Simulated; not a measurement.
A set of 12 reactions (ligand exchange), with CCSD(T)/CBS values in kJ/mol:

```
                                                                            reaction      ΔE
      `BN(C=C)[SiH2][SiH3]` + `C[O][Zn][OH]` → `C[O][Zn][O][SiH3]` + `BN([SiH3])C=C`  -108.9
             `F[Si]1([SiH3])CS1` + `[NH2][SnH3]` → `[SiH3][NH][SnH3]` + `F[SiH]1CS1`   -52.3
                       `[AlH2][CH2][GeH3]` + `CNC` → `C[N](C)[AlH2]` + `[CH3][GeH3]`   -89.5
                                `F[SiH](Cl)O[SiH3]` + H–F → `F[SiH](F)O[SiH3]` + HCl   -51.2
                           `N[CH2][GeH3]` + `N[SiH2]S` → `N[SiH2][S][GeH3]` + CH₃NH₂   -74.6
                                       `[SH][SnH2][Cl]` + HI → `[Cl][SnH2][I]` + H₂S   -51.4
`[SiH3]C(Cl)[TeH]` + `[NH2][Al]([NH2])[F]` → `[NH2][Al]([F])[NH][SiH3]` + `ClC[TeH]`   -51.7
                                     `C=C(F)[SiH2]N` + CH₃NH₂ → `CN[SiH2]N` + `C=CF`   -61.5
                        `[F][Zr]([F])([F])[SH]` + H–F → `[F][Zr]([F])([F])[F]` + H₂S   -84.0
                     `[SiH3]C1=CC1` + `OB(O)[SiH3]` → `OB([SiH3])O[SiH3]` + `C1=CC1`   -74.5
                                   `CN[SiH2][AlH2]` + H–F → `F[SiH2][AlH2]` + CH₃NH₂   -82.4
                            `CS[SiH](O)O` + `N[SiH2]F` → `O[SiH](O)N[SiH2]F` + CH₃SH   -11.7
```

Computed with an electronic-structure code on PBE0-D4/def2-TZVP structures; ΔE is electronic, products minus reactants. CCSD(T)/CBS adds triple-zeta CCSD(T) − MP2 to the extrapolated MP2 energy (def2 sets, frozen cores). This one scheme is used for every species. Functionals use def2-TZVPP. B3LYP here is the variant with VWN-RPA as its local correlation; programs differ in this. def2 core potentials past Kr. For Ge, I, Sn, Te, Zr outer-core shells are correlated without core-valence functions, which leaves a few kJ/mol of doubt a bond. Scalar relativity is left out up to krypton. Each species was taken in one conformer, which may not be the lowest.

**Question.** Give the mean, mean absolute and largest difference (level minus CCSD(T)/CBS, kJ/mol) for: r2SCAN-D4, PBE0-D4, B3LYP-D4, ωB97X-V, B2PLYP, PBE, r2SCAN, PBE0, B3LYP, HF/def2-TZVPP, SCS-MP2/def2-TZVPP, CCSD/def2-TZVPP, MP2/CBS(def2), CCSD/CBS(def2). (Best estimate.)

**Answer.** Computed: 
```csv
level,mean,mean absolute,largest
r2SCAN-D4,0.8,4.6,10.5
PBE0-D4,5.7,6.4,19.3
B3LYP-D4,-1.0,3.4,-9.4
ωB97X-V,-1.4,3.4,-15.2
B2PLYP,-3.3,4.4,-10.3
PBE,7.9,9.4,26.8
r2SCAN,0.5,4.8,10.3
PBE0,4.5,6.0,16.8
B3LYP,-3.1,6.0,-15.1
HF/def2-TZVPP,-14.4,14.8,-39.3
SCS-MP2/def2-TZVPP,-4.4,5.2,-14.9
CCSD/def2-TZVPP,-2.9,4.5,7.7
MP2/CBS(def2),-0.5,3.9,-6.7
CCSD/CBS(def2),-2.3,2.6,-5.2
```

The largest T1 diagnostic in the set is 0.018, for `[F][Zr]([F])([F])[SH]` (customary mark 0.02).

CCSD(T)/CBS is a level of theory with its own doubt, and the functionals carry their triple-zeta basis error, so these figures describe this set and don't rank the functionals.

Wall-clock times of runs on species here (2 to 16 atoms): PBE0-D4/def2-TZVPP single point (43 runs), 0.15 to 14 s each on 2 to 4 threads, plus one NVIDIA H100 GPU for 4 of the runs; r2SCAN-D4/def2-TZVPP single point (43 runs), 0.45 to 17 s each on 2 to 4 threads, plus one NVIDIA H100 GPU for 4 of the runs; PBE0-D4/def2-TZVP relaxation (43 runs), 0.6 s to 3.9 min each on 2 to 4 threads, plus one NVIDIA H100 GPU for 4 of the runs; PBE0-D4/def2-TZVP vibrational analysis (36 runs), 1.2 s to 6.4 min each on 2 to 4 threads, plus one NVIDIA H100 GPU for 3 of the runs. They ran on various AMD EPYC, Arm Neoverse and Intel Xeon processors (where recorded). Some hosts and some GPUs were shared, and the program was a development build.
